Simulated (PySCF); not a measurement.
**Structure and vertical S1–T1 gap**

Level of theory: TDA BHandHLYP/def2-SVP excited states, vertical, gas phase (PySCF 2.14.0). Geometry: GFN2-xTB.

Each molecule in one low-energy conformer.

(1) How does the vertical S1–T1 gap change along this series?
- CC(=O)B1C=CC=CN1O (H replaced by OH)
- C#CN1C=CC=CB1C(C)=O (H replaced by ethynyl)
- CSN1C=CC=CB1C(C)=O (H replaced by SCH3)

Answers

(1) 
```
           molecule  S1 (eV)        S1 from  f(S1)  T1 (eV)                      T1 from  S1 − T1 (eV)  S0–T1 spin-orbit coupling (cm⁻¹)  S1–T1 spin-orbit coupling (cm⁻¹)
  CC(=O)B1C=CC=CN1O     3.92    HOMO−2→LUMO  0.000     3.25                  HOMO−2→LUMO          0.67                             47.88                              0.80
C#CN1C=CC=CB1C(C)=O     3.39    HOMO−1→LUMO  0.000     2.71  HOMO−1→LUMO / HOMO−1→LUMO+1          0.68                             51.32                              0.55
 CSN1C=CC=CB1C(C)=O     4.07  HOMO−1→LUMO+1  0.000     3.37                    HOMO→LUMO          0.71                             29.14                              0.34
```
The vertical S1–T1 gap is lowest for CC(=O)B1C=CC=CN1O and highest for CSN1C=CC=CB1C(C)=O.

Cost: 3 timed runs behind this (inputs of 18 to 21 atoms) took 41 to 78 s of wall time each, on one thread of Arm Neoverse V1. The hosts were shared, so the times are rough.
